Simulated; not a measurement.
Species: Lv+. Configuration: [Kr] 4d10 4f14 5s(up 1, down 0) 5p6 5d10 5f14 6s2 6p6 6d10 7s2 7p4 (not the ground configuration).

Method: scalar-relativistic Kohn-Sham, r2SCAN, spin-polarised, spherical densities, finite nucleus; open shells are filled with parallel spins first (spin-orbit coupling, left out, can overturn this in heavy ions); meta-GGA in the generalised Kohn-Sham scheme; Fermi nuclear charge, rms radius 6.12 fm (estimated from 0.836 A^(1/3) + 0.57 fm); computed with a radial shooting solver on a logarithmic mesh with Libxc functionals.

Energy parts (Ry):
part                        energy
total                 -103233.6822
kinetic                141353.7331
electron-nucleus      -279108.6374
Hartree                 35976.5211
exchange-correlation    -1455.2989

Orbitals (lengths in bohr, moments of r in powers of bohr):
1s up: occ. 1; eigenvalue (Ry) -15599.86; <1/r> 206.4; <r^2> 0.0001233
1s down: occ. 1; eigenvalue (Ry) -15599.78; <1/r> 206.4; <r^2> 0.0001233
2s up: occ. 1; eigenvalue (Ry) -3240.913; <1/r> 48.70; <r^2> 0.001783
2s down: occ. 1; eigenvalue (Ry) -3240.873; <1/r> 48.70; <r^2> 0.001783
2p up: occ. 3; eigenvalue (Ry) -2367.827; <1/r> 32.97; <r^2> 0.001944
2p down: occ. 3; eigenvalue (Ry) -2367.790; <1/r> 32.97; <r^2> 0.001944
3s up: occ. 1; eigenvalue (Ry) -880.4066; <1/r> 17.14; <r^2> 0.01170
3s down: occ. 1; eigenvalue (Ry) -880.3635; <1/r> 17.14; <r^2> 0.01170
3p up: occ. 3; eigenvalue (Ry) -648.2881; <1/r> 12.94; <r^2> 0.01455
3p down: occ. 3; eigenvalue (Ry) -648.2466; <1/r> 12.94; <r^2> 0.01455
3d up: occ. 5; eigenvalue (Ry) -517.7129; <1/r> 11.53; <r^2> 0.01255
3d down: occ. 5; eigenvalue (Ry) -517.6670; <1/r> 11.53; <r^2> 0.01255
4s up: occ. 1; eigenvalue (Ry) -259.2558; <1/r> 7.453; <r^2> 0.05219
4s down: occ. 1; eigenvalue (Ry) -259.1838; <1/r> 7.452; <r^2> 0.05219
4p up: occ. 3; eigenvalue (Ry) -184.1572; <1/r> 5.917; <r^2> 0.06779
4p down: occ. 3; eigenvalue (Ry) -184.0900; <1/r> 5.918; <r^2> 0.06774
4d up: occ. 5; eigenvalue (Ry) -134.3605; <1/r> 5.264; <r^2> 0.07335
4d down: occ. 5; eigenvalue (Ry) -134.2789; <1/r> 5.265; <r^2> 0.07328
4f up: occ. 7; eigenvalue (Ry) -89.63438; <1/r> 4.884; <r^2> 0.06572
4f down: occ. 7; eigenvalue (Ry) -89.55356; <1/r> 4.885; <r^2> 0.06565
5s up: occ. 1; eigenvalue (Ry) -71.85456; <1/r> 3.537; <r^2> 0.1988
5s down: occ. 0; eigenvalue (Ry) -71.60228; <1/r> 3.533; <r^2> 0.1992
5p up: occ. 3; eigenvalue (Ry) -46.63691; <1/r> 2.853; <r^2> 0.2701
5p down: occ. 3; eigenvalue (Ry) -46.46811; <1/r> 2.846; <r^2> 0.2708
5d up: occ. 5; eigenvalue (Ry) -28.04959; <1/r> 2.456; <r^2> 0.3403
5d down: occ. 5; eigenvalue (Ry) -27.93697; <1/r> 2.449; <r^2> 0.3414
5f up: occ. 7; eigenvalue (Ry) -11.13883; <1/r> 2.057; <r^2> 0.4556
5f down: occ. 7; eigenvalue (Ry) -11.05689; <1/r> 2.050; <r^2> 0.4578
6s up: occ. 1; eigenvalue (Ry) -15.61065; <1/r> 1.668; <r^2> 0.7757
6s down: occ. 1; eigenvalue (Ry) -15.56893; <1/r> 1.668; <r^2> 0.7773
6p up: occ. 3; eigenvalue (Ry) -8.27538; <1/r> 1.284; <r^2> 1.195
6p down: occ. 3; eigenvalue (Ry) -8.24280; <1/r> 1.282; <r^2> 1.198
6d up: occ. 5; eigenvalue (Ry) -2.98122; <1/r> 0.9577; <r^2> 2.089
6d down: occ. 5; eigenvalue (Ry) -2.95069; <1/r> 0.9618; <r^2> 2.057
7s up: occ. 1; eigenvalue (Ry) -2.44461; <1/r> 0.6844; <r^2> 4.032
7s down: occ. 1; eigenvalue (Ry) -2.35334; <1/r> 0.7001; <r^2> 3.887
7p up: occ. 3; eigenvalue (Ry) -1.05202; <1/r> 0.4699; <r^2> 8.001
7p down: occ. 1; eigenvalue (Ry) -0.91050; <1/r> 0.4655; <r^2> 8.328

The highest occupied level is 7p down at -12.388 eV. The configuration is held as typed, so some empty levels lie below it. The electron density at the nucleus is 5.905e+07 e/bohr^3 (large components only). Spin moment in Bohr magnetons: 3. Summed over all electrons, <r^2> = 83.75 bohr^2, which gives a Langevin (diamagnetic) susceptibility term of -66.3 x 10^-6 cm^3/mol. The spin density at the nucleus is 93842 e/bohr^3 (1s 376, 2s 138, 3s 98, 4s 120, 5s 93451, 6s -51, 7s -291). The density falls to 0.001 e/bohr^3 at r = 4.50 bohr.

Cost: the calculation behind this needed 0.32 s of wall time on one thread of AMD EPYC 7R43. The host was shared with other jobs.
